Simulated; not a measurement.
All-electron atom: No2+ in [Rn] 5f14.

Method: non-relativistic Kohn-Sham, PBEsol, spin-unpolarised, spherical densities, point nucleus; relativity is left out, which matters for an element this heavy; computed with a radial shooting solver on a logarithmic mesh with Libxc functionals.

Energy parts (hartree):
total: -32788.1154
kinetic: 32781.6364
electron-nucleus: -77796.0645
Hartree: 12736.9760
exchange-correlation: -510.6633

Orbitals (lengths in bohr, moments of r in powers of bohr; <r^-3> diverges for s and p1/2; r(max) is where P^2 peaks):
| orbital | occ. | eigenvalue (hartree) | r(max) | <r^4> | <r^-3> | <r^2> |
|---|---|---|---|---|---|---|
| 1s | 2 | -4573.177 | 0.009842 | 2.162e-07 | - | 0.0002932 |
| 2s | 2 | -810.0055 | 0.05310 | 0.00003326 | - | 0.004467 |
| 2p | 6 | -786.5116 | 0.04103 | 0.00002048 | 38830 | 0.003270 |
| 3s | 2 | -211.0936 | 0.1426 | 0.001036 | - | 0.02649 |
| 3p | 6 | -199.3163 | 0.1333 | 0.0008884 | 8990 | 0.02404 |
| 3d | 10 | -177.2854 | 0.1034 | 0.0005543 | 1656 | 0.01800 |
| 4s | 2 | -56.13019 | 0.3069 | 0.01856 | - | 0.1148 |
| 4p | 6 | -50.48901 | 0.3026 | 0.01865 | 2442 | 0.1140 |
| 4d | 10 | -39.90904 | 0.2888 | 0.01833 | 419.0 | 0.1102 |
| 4f | 14 | -25.08031 | 0.2399 | 0.01618 | 114.3 | 0.09756 |
| 5s | 2 | -12.48664 | 0.6139 | 0.2965 | - | 0.4611 |
| 5p | 6 | -10.15854 | 0.6275 | 0.3475 | 632.8 | 0.4946 |
| 5d | 10 | -6.00682 | 0.6598 | 0.5224 | 92.96 | 0.5904 |
| 5f | 14 | -1.06171 | 0.7567 | 2.638 | 14.71 | 1.136 |
| 6s | 2 | -1.96801 | 1.330 | 8.785 | - | 2.454 |
| 6p | 6 | -1.34434 | 1.460 | 15.12 | 85.64 | 3.157 |
| 6d | 0 | -0.50453 | 2.003 | 91.18 | 5.512 | 7.300 |
| 7s | 0 | -0.46936 | 3.370 | 339.8 | - | 15.39 |

The highest occupied level is 5f at -28.891 eV. For comparison, the ionisation energy in NIST's Atomic Spectra Database is 25.8 eV (semi-empirical). In exact Kohn-Sham theory the highest level is minus the ionisation energy, but local and semilocal functionals leave it too shallow, through self-interaction and a potential that decays too fast; potentials with the right tail come closer. Summed over all electrons, <r^2> = 53.35 bohr^2, which gives a Langevin (diamagnetic) susceptibility term of -42.3 x 10^-6 cm^3/mol. The density falls to 0.001 e/bohr^3 at r = 3.47 bohr.

Time and hardware: the run behind this took 0.21 s (wall time) on one thread of Arm Neoverse N1. The host was shared with other jobs.
